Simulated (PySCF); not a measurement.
Species: Cu(CO)Me, C2H3CuO (singlet state).
Structure used (PBE0-D3(BJ)/def2-SVP), in Å, numbered top down from 1:
```
atom  x, y, z in Å
Cu1    0.0050   -0.0016    0.5849
C2     0.0154   -0.0015    2.4246
O3     0.0111    0.0047    3.5548
C4    -0.0075    0.0002   -1.3351
H5    -1.0336   -0.0245   -1.7414
H6     0.5254   -0.8768   -1.7424
H7     0.4841    0.8995   -1.7454
```

Computed with PySCF 2.14.0, density-fitted response routines, TDDFT wB97X-D/def2-SVPD, vertical, gas phase, core orbitals frozen in the response.

Broadening: Gaussians 0.25 eV wide at half height, area fixed by f = 4.319×10⁻⁹ ∫ε dν̃. The width is an assumption, not a result. The curve ends short of the highest state used, and states not computed would add to its high-energy end.

(E (eV), ε (L mol⁻¹ cm⁻¹)): (3.06, 9), (3.19, 336), (3.33, 2935), (3.46, 4632), (3.60, 1415), (3.73, 99), (3.87, 1), (4.00, 0), (4.14, 0), (4.27, 0), (4.41, 0), (4.54, 10), (4.68, 182), (4.81, 638), (4.95, 546), (5.08, 339), (5.21, 228), (5.35, 36), (5.48, 24), (5.62, 419), (5.75, 1302), (5.89, 825), (6.02, 114), (6.16, 12)

**Question.** Where are the band maxima, and which computed states make them?

**Answer.** 361 nm (3.44 eV), ε about 4800, made up of S1 (50%) and S2 (50%); 255 nm (4.86 eV), ε about 710, made up of S8 (47%) and S9 (47%); 214 nm (5.78 eV), ε about 1400, made up of S12 (100%) (ε in L mol⁻¹ cm⁻¹; maxima over ε = 5, shares over 10%). At its high-energy end, 6.16 eV, the curve is still rising (ε about 12, from S12 and S13). The states used: S1 3.43 eV (f 0.022); S2 3.43 eV (f 0.022); S3 4.64 eV (f 0.0000); S4 4.66 eV (f 0.0000); S5 4.67 eV (f 0.0000); S6 4.79 eV (f 0.0002); S7 4.79 eV (f 0.0002); S8 4.86 eV (f 0.0031); S9 4.86 eV (f 0.0031); S10 5.13 eV (f 0.0014); S11 5.13 eV (f 0.0014); S12 5.78 eV (f 0.013); S13 6.60 eV (f 0.450); S14 6.76 eV (f 0.108); S15 6.76 eV (f 0.108).

**Question.** Does any computed singlet lie in the visible range?

**Answer.** No computed singlet lies in the visible range (380 to 750 nm); the lowest, at 361 nm, stands 0.17 eV above its violet end (3.26 eV); a Tamm–Dancoff triplet lies at 383 nm, without intensity as long as spin–orbit coupling is left out.

**Question.** What would ε be at 3.44 eV, the highest of these maxima, with half the width (0.125 eV)?

**Answer.** About 9480 L mol⁻¹ cm⁻¹ against 4770, a factor of about 1.99; a lone state at its own centre would give exactly 2.

**Question.** On this curve, what absorbance would a 10⁻³ mol/L sample give at 254 nm over a 1 cm path?

**Answer.** 254 nm is 4.881 eV, where ε is about 700 L mol⁻¹ cm⁻¹, so A = ε c l ≈ 0.7 (Beer–Lambert, with the gas-phase spectrum and the assumed width).

All these states lie below the vertical ionisation energy of 8.65 eV (ΔSCF).

The TDDFT wB97X-D/def2-SVPD run behind this (7 atoms in its input) took 23 s on one thread (processor not recorded).
